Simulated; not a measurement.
C2H7NSn, SMILES `N=C[CH2][SnH3]` at its PBE0-D4/def2-TZVP geometry, where that method's forces vanish. Charge 0, multiplicity 1. Sn: def2 effective core potential.

```xyz
11

N     1.9677   -0.6283   -0.8001
C     0.7121   -0.8028   -0.7958
C    -0.0814   -0.7617    0.4483
Sn   -1.0010    1.1874    0.6738
H     2.3364   -0.6671   -1.7484
H     0.1346   -0.9680   -1.7171
H    -0.8944   -1.4898    0.4355
H     0.5539   -0.9197    1.3203
H    -1.8451    1.5721   -0.7610
H     0.2142    2.3453    0.9620
H    -2.0970    1.1326    1.9826
```

Task: What forces (eV/Å) does PBE-D4/def2-TZVPP give on these atoms in the Gaussian-basis code of the program? (Estimate.)

Result: the program gave:
```
N1   0.740  0.134  0.319
C2  -0.578 -0.072  0.022
C3   0.037 -0.101 -0.030
Sn4 -0.059  0.089  0.016
H5   0.158 -0.013 -0.330
H6  -0.175 -0.043 -0.208
H7  -0.183 -0.123  0.006
H8   0.125 -0.015  0.187
H9  -0.080  0.037 -0.140
H10  0.126  0.112  0.026
H11 -0.111 -0.005  0.132
```

Wall times of runs on this molecule (11 atoms): PBE-D4/def2-TZVPP single point, 2.3 s; PBE0-D4/def2-TZVPP single point, 2.6 s; PBE0-D4/def2-TZVP relaxation, 25 s. They ran on 4 threads of Arm Neoverse V1. The hosts were shared with other jobs. The program was a development build.
